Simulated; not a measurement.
Breaking the C4–H5 bond in CH8BN (SMILES BC.N) (multiplicity 1 held, fragments rigid). Energies count from the point at 1.094 Å.
Geometry at that point (charge 0, multiplicity 1):
```csv
atom,x (Å),y (Å),z (Å)
B,0.4715,0.4719,0.2688
H,0.8870,0.3908,1.4056
H,1.2045,1.1262,-0.4425
C,-1.0888,0.8443,0.1489
H,-1.2632,1.8573,0.5220
H,-1.7416,0.1868,0.7378
H,-1.4630,0.8318,-0.8832
N,0.6445,-1.0810,-0.3194
H,0.0836,-1.7359,0.2194
H,1.6140,-1.3792,-0.2715
H,0.3428,-1.1357,-1.2889
```

Restricted levels (R-, RO-) in cc, def2 and unpolarised 6-31G sets keep to the state of the molecule at rest. Active spaces are followed from a long bond inwards. Curves can end on different states.

Cores are frozen in the correlated methods.

Programs: an electronic-structure code (Gaussian basis) for Hartree–Fock, density functionals and correlated methods. Values without a source in brackets are computed.

Q: Give the energy at R = 3.499 Å at the level FIC-MRCISD+Q on CASSCF(2,2)/cc-pVDZ.

A: 455 kJ/mol

Q: Estimate the energy at R = 3.499 Å that R-HF/cc-pVDZ returns for this input.

A: 755 kJ/mol

Doubts at one or more of the structures used: a restricted determinant that unrestricted orbitals would lower (R-HF/cc-pVDZ).

The program is a code for electronic structure.
